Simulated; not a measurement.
Cost and result up the ladder for cis-Cu(NH3)2(malonaldehydate)2 (C6H12CuN2O4) (25 atoms). The state is a doublet with charge 0. Geometry: PBE-D4/def2-SVP.

```xyz
25

C    -1.6569    0.6692   -1.7575
C    -1.8741   -0.6152   -2.3002
C    -1.0497   -1.7289   -2.0446
C     0.4173    1.7611    2.0031
C    -0.8102    1.3394    2.5330
C    -1.4715    0.1099    2.2430
Cu    0.5356   -0.2663   -0.1296
N     2.1725    0.7143   -1.4585
N     1.5840   -1.6615    0.9779
O    -0.7389    1.0448   -0.9683
O    -0.0202   -1.7936   -1.3046
O     1.1753    1.1902    1.1460
O    -1.0827   -0.8142    1.4878
H     2.4662    1.3981   -0.7471
H     1.6713    1.2536   -2.1760
H     3.0202    0.3406   -1.9033
H     2.3772   -1.3025    1.5214
H     1.8623   -2.5001    0.4552
H     0.8195   -1.9077    1.6240
H    -2.3800    1.4657   -2.0707
H    -2.7313   -0.7518   -2.9746
H    -1.3274   -2.6803   -2.5665
H     0.7984    2.7443    2.3848
H    -1.3011    2.0187    3.2464
H    -2.4559   -0.0278    2.7788
```

The program on 2 threads of AMD EPYC 7R13 on a shared host and a share (18 GiB) of an NVIDIA H100 80GB HBM3. Times are rough, and most runs start from the orbitals of an earlier one. PBE0-D4/def2-TZVP serves as the yardstick here, not as an exact answer. Differences are given only for rows in sets of like size (and for xTB, whose basis is part of the method), since another set adds its own error. Binding counts from free atoms at the same level (C triplet, Cu doublet, N quartet, O triplet, H doublet; other spins of the atoms weren't run), without zero-point energy or a counterpoise term.

Correlated methods freeze 21 core orbitals. Single mean-field runs in def2-TZVP are fitted with def2-universal-jkfit. No other spin state of charge 0 was run. Another isomer (doublet) lies 0.03 eV lower at PBE-D4/def2-TZVP; other spin states weren't run for this one.

Run but left out: HF/STO-3G (⟨S²⟩ 2.04, where a pure state has 0.75).

Correlated methods converge slowly with the basis.

```
                         level  functions  binding energy per atom (eV)  difference from PBE0-D4/def2-TZVP (eV)
           r2SCAN-D4/def2-TZVP        489                          4.26                                    0.02
             PBE0-D4/def2-TZVP        489                          4.24                                    0.00
PBE-D4/def2-TZVP (with forces)        489                          4.39                                    0.15
                 MP2/def2-TZVP        489                          4.13                                   -0.12
               PBE-D4/def2-SVP        259                          4.49                                       –
              PBE0-D4/def2-SVP        259                          4.33                                       –
```

Q: Estimate how long each takes.

A: r2SCAN-D4/def2-TZVP 9 s; PBE-D4/def2-SVP 9.5 s; PBE-D4/def2-TZVP (with forces) 10 s; PBE0-D4/def2-TZVP 11 s; PBE0-D4/def2-SVP 12 s; MP2/def2-TZVP 13 s. On shared hardware such times vary by a factor of up to 3.
